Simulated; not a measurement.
Reactions of CH7BGeO2, SMILES `[CH3][GeH2][B](O)O`.

Program: an electronic-structure code. Geometries: PBE0-D4/def2-TZVP. ΔE: electronic, gas phase. CCSD(T)/CBS is the MP2 limit (def2-TZVPP, def2-QZVPP) plus CCSD(T) − MP2 in def2-TZVPP, frozen cores. This one scheme is used for every species. For Ge, Se outer-core shells are correlated without core-valence functions, which leaves a few kJ/mol of doubt a bond. Scalar relativity is left out up to krypton. One conformer a species, not always the lowest.

| reaction | MP2/CBS(def2) (eV) | CCSD(T)/CBS(def2) (eV) |
| --- | --- | --- |
| `[CH3][GeH2][B](O)O` → `[GeH2]` + `CB(O)O` | 1.66 | 1.50 |
| `[CH3][GeH2][B](O)O` + `O[Si](Cl)(Cl)Cl` → `OB(O)O[Si](Cl)(Cl)Cl` + `[CH3][GeH3]` | -1.46 | -1.47 |
| `[CH3][GeH2][B](O)O` + H₂ → `[CH3][GeH3]` + `OBO` | -0.38 | -0.41 |
| `[CH3][GeH2][B](O)O` + GeH₄ → `[CH3][GeH2][GeH3]` + `OBO` | -0.58 | -0.54 |
| `[CH3][GeH2][B](O)O` + CH₃SH → `C[S][GeH2][CH3]` + `OBO` | -0.81 | -0.73 |
| `[CH3][GeH2][B](O)O` + `C[SeH]` → `C[Se]B(O)O` + `[CH3][GeH3]` | -0.84 | -0.77 |
| `[CH3][GeH2][B](O)O` + `C=N` → `C=[N][GeH2][CH3]` + `OBO` | -0.33 | -0.26 |
| `[CH3][GeH2][B](O)O` + `BOCN` → `B[O][GeH2][CH3]` + `NCB(O)O` | -1.22 | -1.16 |
| `[CH3][GeH2][B](O)O` + H–F → `OB(O)F` + `[CH3][GeH3]` | -1.57 | -1.59 |
| `[CH3][GeH2][B](O)O` + `C[SiH2]O` → `C[SiH2][O][GeH2][CH3]` + `OBO` | -0.73 | -0.70 |

Largest T1 diagnostic: 0.013, for `BOCN`.

Wall times of runs on species here (2 to 15 atoms): PBE0-D4/def2-TZVPP single point (23 runs), 0.05 to 6.5 s each on 2 to 4 threads, plus one NVIDIA H100 GPU for 2 of the runs; PBE0-D4/def2-TZVP vibrational analysis (16 runs), 0.15 s to 3.3 min each on 2 to 4 threads. They ran on various AMD EPYC, Arm Neoverse and Intel Xeon processors (where recorded). Some hosts and some GPUs were shared, so the times are rough. The program was a development build.
